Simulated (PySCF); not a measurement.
Computed with PySCF with PBE0-D3(BJ)/def2-TZVP.

```python
import json, numpy as np
from pyscf import gto, dft
from fastk import lowrank_exchange
atoms = """
S     -1.293387    -1.922764    -0.316200
C     -1.225399    -0.395422     0.502100
C     -0.475187     0.676446     0.229509
S      0.591383     0.778182    -1.152625
S      2.396192     1.255649    -0.304035
H     -0.328377    -1.640416    -1.213371
H     -1.908797    -0.351796     1.344557
H     -0.543998     1.557878     0.856397
H      2.777062     0.017738     0.067429
"""
def scf(charge, spin, dm0=None):
    mol = gto.M(atom=atoms, basis='def2-tzvp', ecp={}, charge=charge, spin=spin, verbose=4, max_memory=3780)
    mf = dft.KS(mol, xc='pbe0').density_fit(auxbasis="def2-universal-jkfit")
    mf.disp = 'd3bj'
    mf.grids.level = 3
    mf.conv_tol = 1e-8
    mf.max_cycle = 60
    mf.kernel(dm0)
    if not mf.converged:
        mf = mf.newton().run(mf.mo_coeff, mf.mo_occ).undo_soscf()
    return mf
mf = scf(0, 0)
lowrank_exchange(mf)  # same exchange matrices as the stock routine, built faster for response steps
e, occ = np.ravel(mf.mo_energy), np.ravel(mf.mo_occ)
ev = 27.211386245988
occupied, empty = np.sort(e[occ > 0]) * ev, np.sort(e[occ == 0]) * ev
print("highest occupied levels (eV):", np.round(occupied[-6:], 3))
print("lowest empty levels (eV):", np.round(empty[:6], 3))
res = dict(converged=bool(mf.converged), energy=mf.e_tot, dispersion=float(mf.get_dispersion()) if mf.do_disp() else 0.0, nlc=bool(mf.do_nlc()), nao=mf.mol.nao, cycles=mf.cycles,
           occupied=occupied[-8:].tolist(), empty=empty[:8].tolist(), dipole=mf.dip_moment().tolist(), s2=float(mf.spin_square()[0]),
           mulliken=mf.mulliken_pop(verbose=3)[1].tolist(), meta_lowdin=mf.mulliken_meta(verbose=3)[1].tolist())
mf.grids = dft.gen_grid.Grids(mf.mol).set(level=1).build()  # coarser grid for the response steps
for singlet, n in ((True, 6), (False, 3)):
    td = mf.TDA(); td.singlet = singlet; td.nstates = n; td.conv_tol = 1e-4; td.kernel(); td.analyze(verbose=3)
    res["singlets" if singlet else "triplets"] = dict(e=(td.e * ev).tolist(), converged=np.ravel(td.converged).tolist(), f=td.oscillator_strength().tolist() if singlet else None)
dm = mf.make_rdm1()
res["vertical"] = []
for charge, spin in [(1, 1)]:
    ion = scf(charge, spin, np.array([dm / 2, dm / 2]) if dm.ndim == 2 else dm.sum(0))
    res["vertical"].append(dict(charge=charge, spin=spin, energy=ion.e_tot, converged=bool(ion.converged), s2=float(ion.spin_square()[0]), homo=float(np.ravel(ion.mo_energy)[np.ravel(ion.mo_occ) > 0].max() * ev)))
json.dump(res, open("result.json", "w"))
```

Output (fastk is a local helper that only speeds up exchange builds; the second block of atomic charges is the meta-Löwdin one):

```
nuclear repulsion = 325.947001300985
number of shells = 77
number of NR pGTOs = 313
number of NR cGTOs = 197
basis = def2-tzvp
ecp = {}

******** <class 'pyscf.df.df_jk.DFRKS'> ********
method = DFRKS
initial guess = minao
damping factor = 0
level_shift factor = 0
DIIS = <class 'pyscf.scf.diis.CDIIS'>
diis_start_cycle = 1
diis_space = 8
diis_damp = 0
SCF conv_tol = 1e-08
SCF conv_tol_grad = None
SCF max_cycles = 60
direct_scf = False
XC library pyscf.dft.libxc version 7.1.2
    S. Lehtola, C. Steigemann, M. J. T. Oliveira, and M. A. L. Marques,  SoftwareX 7, 1–5 (2018)
XC functionals = pbe0
    C. Adamo and V. Barone,  J. Chem. Phys. 110, 6158 (1999)
    M. Ernzerhof and G. E. Scuseria,  J. Chem. Phys. 110, 5029 (1999)
radial grids:
    Treutler-Ahlrichs [JCP 102, 346 (1995); DOI:10.1063/1.469408] (M4) radial grids

becke partition: Becke, JCP 88, 2547 (1988); DOI:10.1063/1.454033
grids dens level: 3
symmetrized grids: False
small_rho_cutoff = 0
Initial guess from minao.
tot grids = 124112
******** <class 'pyscf.df.df.DF'> ********
auxbasis = def2-universal-jkfit
Calc dispersion correction with DFTD3.
Parameters: xc=pbe0, version=d3bj, atm=False
init E= -1273.33080007042
  HOMO = -0.248801890531052  LUMO = -0.101501381401633  gap/eV = 4.00825
cycle= 1 E= -1272.72441174925  delta_E= 0.606  |g|= 0.24  |ddm|= 2.56
  HOMO = -0.218221995401816  LUMO = -0.0336164660122584  gap/eV = 5.02337
cycle= 2 E= -1272.73010081216  delta_E= -0.00569  |g|= 0.189  |ddm|= 0.443
  HOMO = -0.240469393097982  LUMO = -0.0498406355188088  gap/eV = 5.18727
cycle= 3 E= -1272.73859592175  delta_E= -0.0085  |g|= 0.0733  |ddm|= 0.217
  HOMO = -0.239033468279963  LUMO = -0.0476124418353727  gap/eV = 5.20883
cycle= 4 E= -1272.73989405184  delta_E= -0.0013  |g|= 0.0271  |ddm|= 0.0834
  HOMO = -0.238801850575371  LUMO = -0.0475232816546054  gap/eV = 5.20495
cycle= 5 E= -1272.74007856515  delta_E= -0.000185  |g|= 0.0062  |ddm|= 0.0259
  HOMO = -0.238654376374118  LUMO = -0.0473416427493163  gap/eV = 5.20588
cycle= 6 E= -1272.74008640278  delta_E= -7.84e-06  |g|= 0.00328  |ddm|= 0.00744
  HOMO = -0.238694202117518  LUMO = -0.047338370050543  gap/eV = 5.20706
cycle= 7 E= -1272.74008904755  delta_E= -2.64e-06  |g|= 0.000695  |ddm|= 0.00307
  HOMO = -0.23872309313747  LUMO = -0.04735481367414  gap/eV = 5.20740
cycle= 8 E= -1272.7400891713  delta_E= -1.24e-07  |g|= 0.000164  |ddm|= 0.000797
  HOMO = -0.238711130181372  LUMO = -0.0473507557205863  gap/eV = 5.20718
cycle= 9 E= -1272.74008917852  delta_E= -7.23e-09  |g|= 5.46e-05  |ddm|= 0.000204
  HOMO = -0.238718392979766  LUMO = -0.0473521547671929  gap/eV = 5.20734
Extra cycle  E= -1272.74008917798  delta_E= 5.41e-10  |g|= 7.14e-05  |ddm|= 0.000147
converged SCF energy = -1272.74008917798
highest occupied levels (eV): [-10.55  -10.143  -9.404  -7.748  -7.551  -6.496]
lowest empty levels (eV): [-1.289 -0.045  0.463  0.755  1.298  1.72 ]
Calc dispersion correction with DFTD3.
Parameters: xc=pbe0, version=d3bj, atm=False
Dipole moment(X, Y, Z, Debye): -0.06838, -0.45086,  1.04895
 ** Mulliken atomic charges  **
charge of    0S =     -0.13578
charge of    1C =     -0.09804
charge of    2C =     -0.16349
charge of    3S =     -0.04680
charge of    4S =     -0.18453
charge of    5H =      0.16576
charge of    6H =      0.14874
charge of    7H =      0.14478
charge of    8H =      0.16937
 ** Mulliken atomic charges  **
charge of    0S =      0.01830
charge of    1C =     -0.20314
charge of    2C =     -0.27573
charge of    3S =      0.06900
charge of    4S =     -0.10345
charge of    5H =      0.10829
charge of    6H =      0.14872
charge of    7H =      0.13888
charge of    8H =      0.09912
tot grids = 39200

******** <class 'pyscf.tdscf.rks.TDA'> for <class 'pyscf.df.df_jk.DFRKS'> ********
nstates = 6 singlet
deg_eia_thresh = 1.000e-03
wfnsym = None
conv_tol = 0.0001
eigh lindep = 1e-12
eigh level_shift = 0
eigh max_cycle = 100

Excitation energies (eV)
[4.11412967 4.86588319 5.09278932 5.54273038 5.63304523 6.05672336]

** Singlet excitation energies and oscillator strengths **
Excited State   1:      4.11413 eV    301.36 nm  f=0.0486
Excited State   2:      4.86588 eV    254.80 nm  f=0.0132
Excited State   3:      5.09279 eV    243.45 nm  f=0.0262
Excited State   4:      5.54273 eV    223.69 nm  f=0.1517
Excited State   5:      5.63305 eV    220.10 nm  f=0.0513
Excited State   6:      6.05672 eV    204.71 nm  f=0.0940

******** <class 'pyscf.tdscf.rks.TDA'> for <class 'pyscf.df.df_jk.DFRKS'> ********
nstates = 3 triplet
deg_eia_thresh = 1.000e-03
wfnsym = None
conv_tol = 0.0001
eigh lindep = 1e-12
eigh level_shift = 0
eigh max_cycle = 100

Excitation energies (eV)
[3.1957786  4.01581617 4.26586105]

** Triplet excitation energies and oscillator strengths **
Excited State   1:      3.19578 eV    387.96 nm  f=0.0000
Excited State   2:      4.01582 eV    308.74 nm  f=0.0000
Excited State   3:      4.26586 eV    290.64 nm  f=0.0000

nuclear repulsion = 325.947001300985
number of shells = 77
number of NR pGTOs = 313
number of NR cGTOs = 197
basis = def2-tzvp
ecp = {}

******** <class 'pyscf.df.df_jk.DFUKS'> ********
method = DFUKS
initial guess = minao
damping factor = 0
level_shift factor = 0
DIIS = <class 'pyscf.scf.diis.CDIIS'>
diis_start_cycle = 1
diis_space = 8
diis_damp = 0
SCF conv_tol = 1e-08
SCF conv_tol_grad = None
SCF max_cycles = 60
direct_scf = False
number electrons alpha = 32  beta = 31
XC library pyscf.dft.libxc version 7.1.2
    S. Lehtola, C. Steigemann, M. J. T. Oliveira, and M. A. L. Marques,  SoftwareX 7, 1–5 (2018)
XC functionals = pbe0
    C. Adamo and V. Barone,  J. Chem. Phys. 110, 6158 (1999)
    M. Ernzerhof and G. E. Scuseria,  J. Chem. Phys. 110, 5029 (1999)
radial grids:
    Treutler-Ahlrichs [JCP 102, 346 (1995); DOI:10.1063/1.469408] (M4) radial grids

becke partition: Becke, JCP 88, 2547 (1988); DOI:10.1063/1.454033
grids dens level: 3
symmetrized grids: False
small_rho_cutoff = 0
tot grids = 124112
******** <class 'pyscf.df.df.DF'> ********
auxbasis = def2-universal-jkfit
Calc dispersion correction with DFTD3.
Parameters: xc=pbe0, version=d3bj, atm=False
init E= -1272.74008917798
  alpha nocc = 32  HOMO = -0.238708269563134  LUMO = -0.0473482953130571
  beta  nocc = 31  HOMO = -0.277488262608097  LUMO = -0.238708269563126

WARN: HOMO -0.238708269563134 >= LUMO -0.238708269563126

cycle= 1 E= -1272.40749071048  delta_E= 0.333  |g|= 0.181  |ddm|= 0.605
  alpha nocc = 32  HOMO = -0.467508579918249  LUMO = -0.276316342204343
  beta  nocc = 31  HOMO = -0.47089032091678  LUMO = -0.423554160417098
  HOMO = -0.467508579918  LUMO = -0.423554160417  gap/eV = 1.19606
cycle= 2 E= -1272.39103991099  delta_E= 0.0165  |g|= 0.258  |ddm|= 0.53
  alpha nocc = 32  HOMO = -0.466218289462017  LUMO = -0.246207558119529
  beta  nocc = 31  HOMO = -0.471359520751546  LUMO = -0.386614286525468
  HOMO = -0.466218289462  LUMO = -0.386614286525  gap/eV = 2.16614
cycle= 3 E= -1272.43041764515  delta_E= -0.0394  |g|= 0.0704  |ddm|= 0.284
  alpha nocc = 32  HOMO = -0.458028938648186  LUMO = -0.237227214745282
  beta  nocc = 31  HOMO = -0.457464122154887  LUMO = -0.379145978807138
  HOMO = -0.457464122155  LUMO = -0.379145978807  gap/eV = 2.13115
cycle= 4 E= -1272.43319035675  delta_E= -0.00277  |g|= 0.0138  |ddm|= 0.0767
  alpha nocc = 32  HOMO = -0.456550103950525  LUMO = -0.234918282360965
  beta  nocc = 31  HOMO = -0.45630133815011  LUMO = -0.375523698277675
  HOMO = -0.45630133815  LUMO = -0.375523698278  gap/eV = 2.19807
cycle= 5 E= -1272.43329778984  delta_E= -0.000107  |g|= 0.00816  |ddm|= 0.0187
  alpha nocc = 32  HOMO = -0.457019547021999  LUMO = -0.235314840215054
  beta  nocc = 31  HOMO = -0.457068440140853  LUMO = -0.374955827437969
  HOMO = -0.457019547022  LUMO = -0.374955827438  gap/eV = 2.23307
cycle= 6 E= -1272.43333723678  delta_E= -3.94e-05  |g|= 0.00442  |ddm|= 0.0111
  alpha nocc = 32  HOMO = -0.456915989332627  LUMO = -0.23530534796685
  beta  nocc = 31  HOMO = -0.456921323852364  LUMO = -0.374807168806917
  HOMO = -0.456915989333  LUMO = -0.374807168807  gap/eV = 2.23429
cycle= 7 E= -1272.43335258197  delta_E= -1.53e-05  |g|= 0.00147  |ddm|= 0.00597
  alpha nocc = 32  HOMO = -0.456850906440453  LUMO = -0.235331065755641
  beta  nocc = 31  HOMO = -0.456913147994482  LUMO = -0.374806828301491
  HOMO = -0.45685090644  LUMO = -0.374806828301  gap/eV = 2.23253
cycle= 8 E= -1272.43335576845  delta_E= -3.19e-06  |g|= 0.000726  |ddm|= 0.00341
  alpha nocc = 32  HOMO = -0.456807886311904  LUMO = -0.235393471146523
  beta  nocc = 31  HOMO = -0.456963572341111  LUMO = -0.374812967737242
  HOMO = -0.456807886312  LUMO = -0.374812967737  gap/eV = 2.23120
cycle= 9 E= -1272.43335672811  delta_E= -9.6e-07  |g|= 0.000586  |ddm|= 0.00225
  alpha nocc = 32  HOMO = -0.456701582093837  LUMO = -0.235345982697094
  beta  nocc = 31  HOMO = -0.456907026533185  LUMO = -0.374794795273168
  HOMO = -0.456701582094  LUMO = -0.374794795273  gap/eV = 2.22880
cycle= 10 E= -1272.43335713786  delta_E= -4.1e-07  |g|= 0.000215  |ddm|= 0.0011
  alpha nocc = 32  HOMO = -0.456637531116727  LUMO = -0.235348189389185
  beta  nocc = 31  HOMO = -0.456912808473763  LUMO = -0.374810189354818
  HOMO = -0.456637531117  LUMO = -0.374810189355  gap/eV = 2.22664
cycle= 11 E= -1272.43335730886  delta_E= -1.71e-07  |g|= 0.00011  |ddm|= 0.0012
  alpha nocc = 32  HOMO = -0.456614942453022  LUMO = -0.23534978541808
  beta  nocc = 31  HOMO = -0.45691097420949  LUMO = -0.374820088761158
  HOMO = -0.456614942453  LUMO = -0.374820088761  gap/eV = 2.22575
cycle= 12 E= -1272.43335733118  delta_E= -2.23e-08  |g|= 4.94e-05  |ddm|= 0.000415
  alpha nocc = 32  HOMO = -0.456599649445814  LUMO = -0.235342116581791
  beta  nocc = 31  HOMO = -0.456903002175524  LUMO = -0.374816493117805
  HOMO = -0.456599649446  LUMO = -0.374816493118  gap/eV = 2.22543
cycle= 13 E= -1272.43335733428  delta_E= -3.1e-09  |g|= 2.49e-05  |ddm|= 0.000152
  alpha nocc = 32  HOMO = -0.456601285864963  LUMO = -0.235342357049166
  beta  nocc = 31  HOMO = -0.456905302815998  LUMO = -0.374814880829408
  HOMO = -0.456601285865  LUMO = -0.374814880829  gap/eV = 2.22552
Extra cycle  E= -1272.43335733431  delta_E= -2.82e-11  |g|= 3.71e-05  |ddm|= 5.89e-05
converged SCF energy = -1272.43335733431  <S^2> = 0.7592691  2S+1 = 2.0092477
```

Cost: around 3 core-minutes (rough).
